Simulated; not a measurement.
Reactions of BrFH$_{5}$NSi$_{2}$, SMILES `N[SiH2][SiH](F)Br`.

Program: an electronic-structure code. Geometries: PBE0-D4/def2-TZVP. ΔE: electronic, gas phase. CBS: MP2 limit from def2 TZ/QZ plus the TZ coupled-cluster correction, frozen cores. This one scheme is used for every species. Functionals use def2-TZVPP. No spin–orbit coupling; open shells (•) take unrestricted orbitals. For Br outer-core shells are correlated without core-valence functions, which leaves a few kJ/mol of doubt a bond. Scalar relativity is left out up to krypton. One conformer a species, not always the lowest.

| reaction | CCSD(T)/CBS(def2) (kJ/mol) |
| --- | --- |
| `N[SiH2][SiH](F)Br` → `N[SiH](F)Br` + `[SiH2]` | 199 |
| `N[SiH2][SiH](F)Br` + CH₄ → `C[SiH](F)[SiH2]N` + HBr | 109 |
| `N[SiH2][SiH](F)Br` + BH₃ → `B[SiH](F)[SiH2]N` + HBr | 122 |
| `N[SiH2][SiH](F)Br` → `F[SiH]Br`• + `N[SiH2]`• | ? |
| `N[SiH2][SiH](F)Br` + SiH₄ → `N[SiH2][SiH](F)[SiH3]` + HBr | 111 |
| `N[SiH2][SiH](F)Br` + `O=CO` → `O=CO[SiH](F)Br` + `N[SiH3]` | -98 |
| `N[SiH2][SiH](F)Br` + `NB(O)Cl` → `N[SiH2]B(O)Cl` + `N[SiH](F)Br` | 49 |
| `N[SiH2][SiH](F)Br` + CH₃NH₂ → `CN[SiH](F)Br` + `N[SiH3]` | ? |
| `N[SiH2][SiH](F)Br` + ethylene → `C=C[SiH](F)Br` + `N[SiH3]` | ? |
| `N[SiH2][SiH](F)Br` + `CNC(O)F` → `CN[SiH](F)Br` + `N[SiH2]C(O)F` | -84 |

Fill in the missing values. (An estimate is asked.)

Computed: `N[SiH2][SiH](F)Br` → `F[SiH]Br`• + `N[SiH2]`•: +333.7 kJ/mol; `N[SiH2][SiH](F)Br` + CH₃NH₂ → `CN[SiH](F)Br` + `N[SiH3]`: -83.7 kJ/mol; `N[SiH2][SiH](F)Br` + ethylene → `C=C[SiH](F)Br` + `N[SiH3]`: -17.7 kJ/mol.

Largest T1 diagnostic: 0.016, for `O=CO`.

Wall times of runs on species here (2 to 13 atoms): PBE0-D4/def2-TZVPP single point (23 runs), 0.25 to 6.5 s each on 2 to 4 threads; PBE0-D4/def2-TZVP vibrational analysis (15 runs), 0.9 s to 3.1 min each on 2 to 4 threads, plus one NVIDIA H100 GPU for one of the runs. They ran on various AMD EPYC and Arm Neoverse processors (where recorded). Some hosts and some GPUs were shared, and the program was a development build.
